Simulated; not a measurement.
Results of a calculation; reference values are marked as such.
Species: Rf II. Configuration: [Rn] 5f14 6d1 7s1 6f1 (not the ground configuration).

Code: a radial shooting solver on a logarithmic mesh with Libxc functionals. Model: scalar-relativistic Kohn-Sham, r2SCAN, spin-polarised, spherical densities, finite nucleus; open shells are filled with parallel spins first (spin-orbit coupling, left out, can overturn this in heavy ions); meta-GGA in the generalised Kohn-Sham scheme; Fermi nuclear charge, rms radius 5.95 fm (estimated from 0.836 A^(1/3) + 0.57 fm).

Energy parts (Ry):
part                        energy
total                  -76930.0088
kinetic                 96226.2817
electron-nucleus      -199939.8815
Hartree                 27967.9779
exchange-correlation    -1184.3869

Orbitals (lengths in bohr, moments of r in powers of bohr; <r^-3> diverges for s and p1/2; r(90%) holds 90 % of the orbital's charge):
| orbital | occ. | eigenvalue (Ry) | r(90%) | <r^-3> |
|---|---|---|---|---|
| 1s up | 1 | -11599.70 | 0.0211 | - |
| 1s down | 1 | -11599.70 | 0.0211 | - |
| 2s up | 1 | -2283.274 | 0.0741 | - |
| 2s down | 1 | -2283.271 | 0.0741 | - |
| 2p up | 3 | -1799.066 | 0.0752 | 81720 |
| 2p down | 3 | -1799.064 | 0.0752 | 81720 |
| 3s up | 1 | -600.3625 | 0.180 | - |
| 3s down | 1 | -600.3625 | 0.180 | - |
| 3p up | 3 | -469.1838 | 0.194 | 20870 |
| 3p down | 3 | -469.1837 | 0.194 | 20870 |
| 3d up | 5 | -376.3256 | 0.184 | 2027 |
| 3d down | 5 | -376.3245 | 0.184 | 2027 |
| 4s up | 1 | -165.0052 | 0.373 | - |
| 4s down | 1 | -165.0031 | 0.373 | - |
| 4p up | 3 | -122.3008 | 0.414 | 5852 |
| 4p down | 3 | -122.2988 | 0.414 | 5852 |
| 4d up | 5 | -86.73365 | 0.437 | 530.7 |
| 4d down | 5 | -86.73124 | 0.437 | 530.8 |
| 4f up | 7 | -51.76494 | 0.436 | 123.2 |
| 4f down | 7 | -51.76290 | 0.435 | 123.2 |
| 5s up | 1 | -39.89340 | 0.742 | - |
| 5s down | 1 | -39.88921 | 0.742 | - |
| 5p up | 3 | -26.12959 | 0.852 | 1540 |
| 5p down | 3 | -26.12657 | 0.852 | 1539 |
| 5d up | 5 | -13.68186 | 0.998 | 119.6 |
| 5d down | 5 | -13.67863 | 0.997 | 119.6 |
| 6s up | 1 | -6.77155 | 1.63 | - |
| 6s down | 1 | -6.75621 | 1.62 | - |
| 6p up | 3 | -3.51373 | 2.10 | 240.7 |
| 6p down | 3 | -3.46548 | 2.07 | 247.0 |
| 5f up | 7 | -2.29760 | 1.48 | 16.40 |
| 5f down | 7 | -2.28312 | 1.46 | 16.52 |
| 7s up | 1 | -1.21847 | 4.12 | - |
| 6d up | 1 | -1.02760 | 3.50 | 8.236 |
| 7s down | 0 | -1.00290 | 4.16 | - |
| 6d down | 0 | -0.88004 | 3.39 | 9.230 |
| 6f up | 1 | -0.18248 | 12.1 | 0.03881 |

The highest occupied level is 6f up at -2.483 eV. The configuration is held as typed, so some empty levels lie below it. The electron density at the nucleus is 1.95e+07 e/bohr^3 (large components only).

Run time: the calculation behind this took 0.47 s of wall time on one thread of Arm Neoverse N1. The host was shared with other jobs.
